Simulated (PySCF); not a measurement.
Species: MnO3(OH) (singlet state).
Structure used (PBE0-D3(BJ)/def2-SVP), in Å, numbered top down from 1:
```
atom  x, y, z in Å
Mn1    0.200    0.355    0.214
O2     0.072    0.168    1.737
O3     1.690    0.416   -0.174
O4    -0.491    1.669   -0.198
O5    -0.527   -0.934   -0.566
H6    -0.943   -1.674   -1.012
```

Theory: PySCF 2.14.0, density-fitted response routines, TDDFT CAM-B3LYP/def2-SVPD, vertical, gas phase, core orbitals frozen in the response.

Transition dipole moments from the ground state, in atomic units and in the frame of the coordinates above (overall signs are arbitrary), for the states with f of 0.002 or more among the lowest 15:

```csv
state,E (eV),μx,μy,μz
S4,3.087,-0.182,-0.324,-0.198
S5,3.163,0.171,-0.152,0.093
S6,3.166,-0.144,-0.042,0.197
S8,3.863,-0.058,-0.043,0.127
S9,3.865,-0.118,0.083,-0.026
S13,4.411,0.116,-0.123,0.099
S14,4.414,0.136,0.011,-0.142
S15,4.484,-0.153,-0.271,-0.164
```

**Question.** Work out the oscillator strengths.

**Answer.** f = (2/3) ΔE |μ|² with ΔE in hartree (27.2114 eV).

```tsv
state	|μ|² (au)	|μ| (D)	f
S4	0.178	1.07	0.013
S5	0.061	0.63	0.005
S6	0.061	0.63	0.005
S8	0.021	0.37	0.002
S9	0.022	0.37	0.002
S13	0.038	0.50	0.004
S14	0.039	0.50	0.004
S15	0.124	0.89	0.014
```

**Question.** The point group is C3v. Which irreducible representation does each state belong to?

**Answer.** Polarised along the main axis, so A1: S4 and S15. Polarised across the main axis, so E: S5, S6, S8, S9, S13 and S14.

**Question.** Which bond between heavy atoms lies closest to the direction of the S15 transition dipole?

**Answer.** Mn1–O5, at 0° from it; next Mn1–O4, Mn1–O2 and Mn1–O3 at 70°.

**Question.** What angle do the transition dipoles of S4 and S15 make?

**Answer.** |cos θ| = |μa·μb| / (|μa| |μb|) = 1.00, so θ ≈ 0° (taken between 0 and 90°, since the signs are arbitrary).

S5/S6, S8/S9 and S13/S14 coincide within about 0.01 eV; within a degenerate level the directions of the single components are arbitrary.

Time and hardware: the TDDFT CAM-B3LYP/def2-SVPD run behind this (6 atoms in its input) took 26 s on one thread (processor not recorded).
